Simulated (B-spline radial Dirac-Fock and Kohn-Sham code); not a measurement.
## Core and valence levels of Fm²⁵⁺

System: Fm²⁵⁺ in the configuration [Xe] 4f14 5d7; nuclear rms radius 5.8852 fm (A = 257).

Level of theory: relaxed Dirac-Fock hole states (ΔSCF) with Breit and QED corrections and a finite nucleus; an atomic code on a B-spline grid. The model has no electron correlation. Energies are counted from the vacuum level. Subshells whose hole state is unreliable or did not converge are left out.

All terms are in eV, carry their sign (relaxation lowers the binding energy) and add up to the binding energy; ⟨r⟩ is the mean radius of the orbital in the initial state.

```
  subshell  −ε (Koopmans)  relaxation    Breit  self-energy  vacuum polarisation  binding energy  ⟨r⟩ (bohr)
    K (1s)       143678.4     -100.81  -645.47      -483.82               137.64        142586.0       0.012
   L1 (2s)        28451.5      -55.36   -84.13       -84.08                23.44         28251.3       0.049
L2 (2p1/2)        27516.6      -61.89  -139.37       -11.24                 3.77         27307.9       0.040
L3 (2p3/2)        21664.9      -53.89   -69.09        -7.86                -0.65               ?       0.051
   M1 (3s)         7937.0      -27.09   -17.47       -19.78                 5.58          7878.2       0.129
M2 (3p1/2)         7509.2      -28.90   -29.13        -3.19                 1.00          7449.0       0.121
M3 (3p3/2)         6118.0      -24.68   -13.59        -2.18                -0.21          6077.4       0.141
M5 (3d5/2)         5192.9      -27.28    -8.41         0.49                -0.21          5157.4       0.127
   N1 (4s)         2622.9       -8.73    -4.43        -5.48                 1.56          2605.8       0.278
N2 (4p1/2)         2423.5       -8.99    -7.40        -0.79                 0.27          2406.6       0.275
N3 (4p3/2)         2038.5       -7.10    -3.05        -0.53                -0.07          2027.7       0.312
N5 (4d5/2)         1655.9       -7.10    -1.43         0.18                -0.07          1647.5       0.316
N6 (4f5/2)         1243.9       -8.13    -0.45         0.33                -0.06          1235.6       0.298
N7 (4f7/2)         1224.9       -7.84     0.03         0.26                -0.05          1217.3       0.303
   O1 (5s)         1067.3       -1.45    -1.29        -1.59                 0.45          1063.4       0.553
O2 (5p1/2)          978.6       -1.43    -2.05        -0.21                 0.08           974.9       0.565
O3 (5p3/2)          868.3       -1.05    -0.82        -0.14                -0.02           866.2       0.626
 O4,5 (5d)          723.8       -0.90    -0.43         0.08                -0.02           722.5       0.675
```

Question: Which binding energy belongs in the row of L3 (2p3/2)?

Answer: 21533.4 eV, the sum of the terms in that row (to rounding).

For the deepest level, K (1s), the Breit terms make up -0.453 % of the binding energy, QED -0.243 % and orbital relaxation -0.071 %.

Going to the tabulated ground configuration of the next ion removes an electron from O4,5 (5d), computed at 722.5 eV. NIST lists 716 ± 4 eV as the ionisation energy of this species (theoretical), -6.52 eV from the computed value. Where a p, d or f shell is open in either ion the computed value averages over both j values and all terms, while the table refers to the lowest levels; that difference holds spin-orbit splitting (largest in heavy or highly charged ions), term energies where several electrons share open shells, and correlation, and it can reach 10 % or more.
